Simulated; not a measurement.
Cost and result up the ladder for W(NMe)2(OH)2 (C₂H₈N₂O₂W) (15 atoms). Charge 0, multiplicity 1. Geometry: r2SCAN-D4/def2-SVP.

```xyz
15

C    -0.667   -0.183   -2.425
C    -1.330   -0.223    2.131
N     0.320    0.003   -1.419
N    -0.109    0.036    1.451
O     1.769    2.010    0.222
O     2.392   -1.164    0.392
W     1.078    0.218    0.159
H    -0.752    0.714   -3.066
H    -0.402   -1.031   -3.082
H    -1.666   -0.390   -2.000
H    -1.237   -1.107    2.788
H    -1.612    0.634    2.770
H    -2.168   -0.408    1.433
H     1.659    2.563    1.006
H     2.725   -1.671   -0.360
```

The program on 4 threads of Arm Neoverse V1 on a shared host. Times are rough, and most runs start from the orbitals of an earlier one. ωB97M-V/def2-TZVP serves as the yardstick here, not as an exact answer. Differences are given only for rows in sets of like size (and for xTB, whose basis is part of the method), since another set adds its own error. Binding counts from free atoms at the same level (C triplet, N quartet, O triplet, W quintet, H doublet; other spins of the atoms weren't run), without zero-point energy or a counterpoise term.

In the def2 sets W takes a core potential; there is no spin–orbit coupling. B3LYP takes the VWN-RPA correlation. Correlated methods freeze 6 core orbitals; core or outer-core shells of W are correlated, in sets that lack core-valence functions. The rows differ in basis, and correlated rows in double-zeta sets carry the largest basis error. No other spin state of charge 0 was run.

Correlated methods converge slowly with the basis, most of all in double-zeta sets.

```json
{"level": "B3LYP-D4/def2-TZVP", "functions": "274", "wall time": "5.5 s", "binding energy per atom (eV)": "4.22", "difference from ωB97M-V/def2-TZVP (eV)": "0.04", "remarks": "–"}
{"level": "CAM-B3LYP-D4/def2-TZVP", "functions": "274", "wall time": "6.5 s", "binding energy per atom (eV)": "4.22", "difference from ωB97M-V/def2-TZVP (eV)": "0.04", "remarks": "–"}
{"level": "MP2/def2-TZVP", "functions": "274", "wall time": "6.5 s", "binding energy per atom (eV)": "4.23", "difference from ωB97M-V/def2-TZVP (eV)": "0.05", "remarks": "test for broken spin undecided"}
{"level": "ωB97M-V/def2-TZVP", "functions": "274", "wall time": "17 s", "binding energy per atom (eV)": "4.18", "difference from ωB97M-V/def2-TZVP (eV)": "0.00", "remarks": "–"}
{"level": "CCSD(T)/def2-SVP", "functions": "156", "wall time": "86 s", "binding energy per atom (eV)": "3.97", "difference from ωB97M-V/def2-TZVP (eV)": "–", "remarks": "test for broken spin undecided"}
```
